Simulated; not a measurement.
All-electron atom: Tm in [Xe] 4f13 5f2 (not the ground configuration).

All-electron calculation, Dirac Kohn-Sham, PBE, spin-unpolarised, spherical densities, point nucleus; open shells fill j = l - 1/2 first. Program: a radial shooting solver on a logarithmic mesh with Libxc functionals.

Energy parts (hartree):
total: -13581.6837
kinetic: 15042.2729
electron-nucleus: -33648.3470
Hartree: 5311.0986
exchange-correlation: -286.7083

Orbitals (lengths in bohr, moments of r in powers of bohr; <r^-3> diverges for s and p1/2; r(90%) holds 90 % of the orbital's charge):
| orbital | occ. | eigenvalue (hartree) | r(90%) | <r^-3> | small-component weight |
|---|---|---|---|---|---|
| 1s1/2 | 2 | -2176.590 | 0.0363 | - | 6.69e-02 |
| 2s1/2 | 2 | -367.2635 | 0.131 | - | 1.50e-02 |
| 2p1/2 | 2 | -350.0388 | 0.116 | - | 1.50e-02 |
| 2p3/2 | 4 | -314.0144 | 0.126 | 12820 | 1.38e-02 |
| 3s1/2 | 2 | -82.77848 | 0.324 | - | 4.84e-03 |
| 3p1/2 | 2 | -75.20706 | 0.316 | - | 4.78e-03 |
| 3p3/2 | 4 | -67.59996 | 0.335 | 2813 | 4.42e-03 |
| 3d3/2 | 4 | -54.69907 | 0.307 | 480.3 | 4.31e-03 |
| 3d5/2 | 6 | -53.03675 | 0.313 | 418.0 | 4.20e-03 |
| 4s1/2 | 2 | -16.55947 | 0.716 | - | 1.56e-03 |
| 4p1/2 | 2 | -13.51595 | 0.737 | - | 1.48e-03 |
| 4p3/2 | 4 | -11.79981 | 0.784 | 634.9 | 1.34e-03 |
| 4d3/2 | 4 | -6.79726 | 0.851 | 92.98 | 1.15e-03 |
| 4d5/2 | 6 | -6.48520 | 0.868 | 79.42 | 1.12e-03 |
| 4f5/2 | 6 | -0.45552 | 1.38 | 11.77 | 6.74e-04 |
| 4f7/2 | 7 | -0.41149 | 1.43 | 11.18 | 6.54e-04 |
| 5s1/2 | 2 | -2.28195 | 1.78 | - | 3.12e-04 |
| 5p1/2 | 2 | -1.46132 | 2.04 | - | 2.43e-04 |
| 5p3/2 | 4 | -1.25001 | 2.21 | 76.33 | 2.09e-04 |
| 5f5/2 | 2 | -0.02299 | 15.6 | 0.01037 | 2.90e-06 |
| 5f7/2 | 0 | -0.02295 | 15.6 | 0.01166 | 2.97e-06 |

The highest occupied level is 5f5/2 at -0.625 eV. The density falls to 0.001 e/bohr^3 at r = 3.37 bohr.

The run behind this took 0.21 s on one thread (processor not recorded).
